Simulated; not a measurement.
Reactions of `C[SiH](F)CO`.

Calculated with an electronic-structure code (gas phase, PBE0-D4/def2-TZVP geometries, no zero-point term in ΔE). CCSD(T)/CBS is the MP2 limit (def2-TZVPP, def2-QZVPP) plus CCSD(T) − MP2 in def2-TZVPP, frozen cores. This one scheme is used for every species. Functionals use def2-TZVPP. Elements past krypton have def2 core potentials. For As, In outer-core shells are correlated without core-valence functions, which leaves a few kJ/mol of doubt a bond. Scalar relativity is left out up to krypton. One conformer a species, not always the lowest.

| reaction | PBE0-D4 (kcal/mol) | PBE-D4 (kcal/mol) | MP2/CBS(def2) (kcal/mol) |
| --- | --- | --- | --- |
| `C[SiH](F)CO` + `NBO` → `OBNCO` + `C[SiH2]F` | 7.8 | 8.1 | 8.0 |
| `C[SiH](F)CO` + `C[SiH](F)CF` → `C[SiH](C)CO` + `FC[SiH](F)F` | 0.7 | 0.8 | 0.2 |
| `C[SiH](F)CO` + `[BH2][InH][CH2]F` → `B[SiH](C)CO` + `F[CH2][InH][F]` | 17.5 | 15.2 | 19.7 |
| `C[SiH](F)CO` → `CO[SiH](C)F` | -29.4 | -28.0 | -32.2 |
| `C[SiH](F)CO` + CH₄ → `CC[SiH](C)F` + H₂O | -13.5 | -12.1 | -16.6 |
| `C[SiH](F)CO` + `BBO` → `BBO[SiH](C)F` + CH₃OH | -26.9 | -24.9 | -30.0 |
| `C[SiH](F)CO` + `B[AsH2]` → `B[AsH]CO` + `C[SiH2]F` | 6.1 | 6.1 | 4.2 |
| `C[SiH](F)CO` + H₂ → `C[SiH2]F` + CH₃OH | -7.0 | -5.5 | -6.7 |
| `C[SiH](F)CO` + HCl → `C[SiH](F)CCl` + H₂O | -10.0 | -9.5 | -13.2 |
| `C[SiH](F)CO` + `CB(N)N` → `CNB(C)N` + `OC[SiH2]F` | 21.4 | 21.1 | 22.3 |

Task: Give the CCSD(T)/CBS values in the same order. (Estimate.)

Result: The calculation gave: 7.6, 0.4, 18.8, -31.4, -15.0, -29.5, 5.2, -7.4, -11.4, 21.5 kcal/mol.

Largest T1 diagnostic: 0.015, for `F[CH2][InH][F]`.

Wall times of runs on species here (2 to 15 atoms): PBE-D4/def2-TZVPP single point (25 runs), 0.1 to 3.5 s each on 2 to 4 threads; CCSD(T)/def2-TZVPP single point (25 runs), 0.1 s to 18 min each on 2 to 4 threads, plus one NVIDIA H100 GPU for 4 of the runs. They ran on various AMD EPYC and Arm Neoverse processors (where recorded). Some hosts and some GPUs were shared with other jobs. The program was a development build.
